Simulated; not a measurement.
The arsenic ion As3+, 30 electrons, occupied as [Ar] 3d10 4s2.

All-electron calculation, scalar-relativistic Kohn-Sham, TASK exchange with Perdew-Wang LDA correlation, spin-polarised, spherical densities, finite nucleus; meta-GGA in the generalised Kohn-Sham scheme; Fermi nuclear charge, rms radius 4.0968 fm. Program: a radial shooting solver on a logarithmic mesh with Libxc functionals.

Energy parts (eV):
total: -61455.781
kinetic: 62623.751
electron-nucleus: -147123.982
Hartree: 25284.750
exchange-correlation: -2240.300

Orbitals (lengths in bohr, moments of r in powers of bohr; <r^-3> diverges for s and p1/2; r(max) is where P^2 peaks; r(90%) holds 90 % of the orbital's charge):
orbital  occ.  eigenvalue (eV)  <r^-3>  r(90%)   r(max)     <r^2>
1s          2        -11788.57       -  0.0815  0.02975  0.002795
2s          2        -1537.058       -   0.314   0.1701   0.04863
2p          6        -1351.324    1106   0.290   0.1363   0.03856
3s          2        -231.6650       -   0.896   0.5224    0.4147
3p          6        -173.3962   154.2   0.947   0.5216    0.4484
3d         10         -76.7711   17.12    1.11   0.4779    0.5625
4s          2         -45.0804       -    2.54    1.541     3.420

The highest occupied level is 4s at -45.080 eV. The density falls to 0.001 e/bohr^3 at r = 3.14 bohr. For comparison, the ionisation energy in NIST's Atomic Spectra Database is 50.2 eV (measured). In exact Kohn-Sham theory the highest level is minus the ionisation energy, but local and semilocal functionals leave it too shallow, through self-interaction and a potential that decays too fast; potentials with the right tail come closer. The electron density at the nucleus is 3.602e+04 e/bohr^3 (large components only). Summed over all electrons, <r^2> = 16.32 bohr^2, which gives a Langevin (diamagnetic) susceptibility term of -12.9 x 10^-6 cm^3/mol.

Time and hardware: the calculation behind this took 0.26 s (wall time) on one thread (processor not recorded).
